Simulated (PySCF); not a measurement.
# Two-component Hartree-Fock for Np⁹¹⁺ (neptunium, charge +91)

Start: 1s2. Calculated with PySCF 2.14 in an even-tempered Gaussian basis (15 s from 42 bohr⁻², ratio 2.6; 13 p from 54 bohr⁻², ratio 2.6; 6 d from 56 bohr⁻², ratio 2.8; 3 f from 2300 bohr⁻², ratio 2.8): generalised Hartree-Fock with the X2C-1e Hamiltonian and a Gaussian nucleus; spin-orbit coupling (SO) screened by Boettger's factors.

```csv
spinor shell,electrons,"ε, screened SO (eV)",weight of nominal j (screened SO),"rms radius, screened SO (bohr)"
1s1/2,2,-133332.5,1.000,0.0149
```

```tsv
quantity	screened SO
E (hartree)	-9878.46757
M_J	0
⟨J²⟩	0.000
⟨L²⟩	0.000
⟨S²⟩	0.000
```

Breit and QED terms are absent; they matter most for the inner s and p1/2 levels.

Densities and radii are taken from the X2C orbitals without a picture-change correction, which distorts them close to the nucleus.
